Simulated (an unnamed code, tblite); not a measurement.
Cost and result up the ladder for SiMeF3 (CH3F3Si) (8 atoms). Charge 0, multiplicity 1. Geometry: PBE-D4/def2-SVP.

```xyz
8

Si    0.400    0.636    0.379
C    -0.477   -0.758   -0.451
H    -1.235   -0.372   -1.161
H    -0.989   -1.395    0.296
H     0.240   -1.387   -1.015
F     1.510    0.107    1.435
F    -0.622    1.586    1.202
F     1.173    1.582   -0.686
```

The unnamed code on 4 threads of Arm Neoverse V2 on a shared host; xTB runs through tblite. Times are rough, summed over both states, and most runs start from the orbitals of an earlier one. PBE0-D4/def2-TZVP serves as the yardstick here, not as an exact answer. The other state is a triplet.

The xTB rows come from tblite.

xTB has no spin-polarisation term.

```
                         level  functions  wall time  vertical triplet (eV)  difference from PBE0-D4/def2-TZVP (eV)
                      GFN2-xTB         28          -                   8.96                                   -0.40
                      GFN1-xTB         31          -                   8.68                                   -0.68
PBE-D4/def2-TZVP (with forces)        179      4.1 s                   8.72                                   -0.64
             PBE0-D4/def2-TZVP        179      7.2 s                   9.36                                    0.00
           r2SCAN-D4/def2-TZVP        179      9.5 s                   9.16                                   -0.19
```

Time and hardware: on Arm Neoverse V2, r2SCAN-D4/def2-TZVP single point in the unnamed code (2 runs), 2.5 to 7 s each on 4 threads. The times give a sense of scale. The machines were shared with other jobs. The unnamed code was a development build.
